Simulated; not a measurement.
**nanodot Si35H35(allyl), monohydride site nearest the centre (charge 0, multiplicity 1)**

The numbers are results of PBE0-D3(BJ)/def2-SVP // PBE-D3(BJ)/def2-SVP, not measurements.

```json
{
 "HOMO": "-6.90 eV",
 "dipole_moment": "0.185 e·Å",
 "LUMO": "-1.78 eV",
 "HOMO–LUMO gap": "5.12 eV",
 "total_energy": "-10263.9128 Ha"
}
```

```xyz
78

Si     0.4273     0.2938    -0.1496
Si    -0.9427    -1.0717     1.1932
Si    -0.9164     1.6562    -1.5107
Si     1.8068    -1.0371    -1.5089
Si     1.7889     1.6503     1.2029
Si    -2.2645    -2.4552    -0.1852
Si    -2.2624     0.2783    -2.8678
Si    -2.2809     0.3221     2.5487
Si    -2.2633     3.0232    -0.1455
Si     0.4832    -2.3835    -2.9110
Si     0.4297    -2.4193     2.5496
Si     0.4542     3.0182    -2.8569
Si     0.4453     3.0285     2.5554
Si     3.1550    -2.4035    -0.1458
Si     3.1713     0.3293    -2.8553
Si     3.1387     0.2876     2.5678
Si     3.1536     3.0138    -0.1469
Si    -3.6413    -1.0736    -1.5075
Si    -3.6553     1.6644     1.1867
Si    -0.8724    -3.7571    -1.5738
Si    -0.8876    -1.0303    -4.2654
Si    -0.9173     1.6763     3.9140
Si    -0.9053     4.4019     1.1995
Si     1.7884    -3.7838     1.1896
Si     1.7722    -1.0637     3.9329
Si     1.8189     1.6804    -4.2341
Si     1.8047     4.3928    -1.5008
Si     4.5254    -1.0542     1.2155
Si     4.5451     1.6714    -1.4918
Si    -5.0048     0.4175    -0.2895
Si     0.4535    -5.1399    -0.2001
Si     0.4614     0.3450    -5.6215
Si     0.4102     0.2988     5.2903
Si     0.4515     5.7720    -0.1534
Si     5.9009     0.3071    -0.1299
H     -3.1361     1.1692    -3.7224
H     -3.1314    -0.5198     3.4696
H     -3.1216     3.8858    -1.0433
H      1.3984    -3.2224    -3.7741
H     -0.4589    -3.2929     3.4090
H     -0.4402     3.8814    -3.7183
H      1.3507     3.8835     3.4129
H      4.0181    -3.2654    -1.0397
H      4.0302    -0.5732    -3.7123
H      3.9919     1.1821     3.4388
H      4.0016     3.8716     0.7652
H     -4.4969    -1.9443    -2.4028
H     -4.5112     2.5497     2.0648
H     -1.7562    -4.6142    -2.4546
H     -1.7591    -1.9188    -5.1246
H     -1.8062     2.5548     4.7661
H     -1.7911     5.2502     2.0844
H      2.6653    -4.6426     2.0733
H      2.6491    -1.9482     4.7909
H      2.7044     2.5760    -5.0712
H      2.6941     5.2348    -2.3879
H      5.3737    -1.9412     2.0989
H      5.4043     2.5588    -2.3642
H     -5.6062     1.3915    -1.2771
H     -6.1354    -0.2705     0.4271
H      1.3309    -6.0333    -1.0426
H     -0.4319    -6.0236     0.6474
H      1.3206    -0.5112    -6.5199
H     -0.4012     1.2272    -6.4909
H      1.2739     1.1449     6.1940
H     -0.4755    -0.5646     6.1561
H      1.3159     6.6564     0.7122
H     -0.4093     6.6549    -1.0238
H      6.7810     1.1680     0.7435
H      6.7897    -0.5571    -0.9912
C     -3.3093    -3.6941     0.8661
C     -4.0934    -3.0025     1.9330
C     -5.4015    -2.6863     1.8663
H     -2.5908    -4.4271     1.2933
H     -3.9627    -4.2378     0.1501
H     -3.5194    -2.6995     2.8277
H     -6.0174    -2.9645     0.9939
H     -5.9029    -2.1408     2.6804
```
Charge 0, spin multiplicity 1.
